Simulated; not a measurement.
Reactions of `CCCCC#N`.

Computed with an electronic-structure code on PBE0-D4/def2-TZVP structures; ΔE is electronic, products minus reactants. CBS: MP2 limit from def2 TZ/QZ plus the TZ coupled-cluster correction, frozen cores. This one scheme is used for every species, atoms too. Functionals use def2-TZVPP. Open shells (•) are unrestricted, without spin–orbit coupling. Spin–orbit coupling would lower the free atoms: a little for C. Bonds to Br are less sure, by a few kJ/mol each and by 10 to 20 or more in all where they break to atoms, as the def2 sets lack core-valence functions. Scalar relativity is left out up to krypton. Each species was taken in one conformer, which may not be the lowest.

```json
{"reaction": "`CCCCC#N` + H₂ → `CCC#N` + `CC`", "PBE-D4 (kJ/mol)": "-57", "CCSD(T)/CBS(def2) (kJ/mol)": "-56"}
{"reaction": "`CCCCC#N` + HBr → `CCCBr` + `CC#N`", "PBE-D4 (kJ/mol)": "3", "CCSD(T)/CBS(def2) (kJ/mol)": "8"}
{"reaction": "`CCCCC#N` + `CCSS` → `CCSSCC` + `CCC#N`", "PBE-D4 (kJ/mol)": "-12", "CCSD(T)/CBS(def2) (kJ/mol)": "-6"}
{"reaction": "`CCCCC#N` + `OC(F)F` → `CCOC(F)F` + `CCC#N`", "PBE-D4 (kJ/mol)": "39", "CCSD(T)/CBS(def2) (kJ/mol)": "43"}
{"reaction": "`CCCCC#N` + `CCO` → `CCOCC#N` + `CCC`", "PBE-D4 (kJ/mol)": "48", "CCSD(T)/CBS(def2) (kJ/mol)": "55"}
{"reaction": "`CCCCC#N` + `BO` → `BOCCC` + `CC#N`", "PBE-D4 (kJ/mol)": "32", "CCSD(T)/CBS(def2) (kJ/mol)": "38"}
{"reaction": "`CCCCC#N` + `CCO` → `CCOC#N` + `CCCC`", "PBE-D4 (kJ/mol)": "50", "CCSD(T)/CBS(def2) (kJ/mol)": "66"}
{"reaction": "`CCCCC#N` + H₂ → `CCCC` + `C#N`", "PBE-D4 (kJ/mol)": "-15", "CCSD(T)/CBS(def2) (kJ/mol)": "-23"}
{"reaction": "`CCCCC#N` → `CCCC#N` + `[CH2]` (triplet)", "PBE-D4 (kJ/mol)": "441", "CCSD(T)/CBS(def2) (kJ/mol)": "437"}
{"reaction": "`CCCCC#N` → 5 C• + 9 H• + N•", "PBE-D4 (kJ/mol)": "6431", "CCSD(T)/CBS(def2) (kJ/mol)": "6264"}
```

Largest T1 diagnostic: 0.014, for `C#N`.

Wall-clock times of runs on species here (2 to 16 atoms): PBE0-D4/def2-TZVPP single point (21 runs), 0.05 to 9 s each on 2 to 4 threads, plus one NVIDIA H100 GPU for 3 of the runs; PBE0-D4/def2-TZVP vibrational analysis (18 runs), 0.15 s to 3.2 min each on 2 to 4 threads, plus one NVIDIA H100 GPU for 2 of the runs. They ran on various AMD EPYC, Arm Neoverse and Intel Xeon processors (where recorded). Some hosts and some GPUs were shared, and the program was a development build.
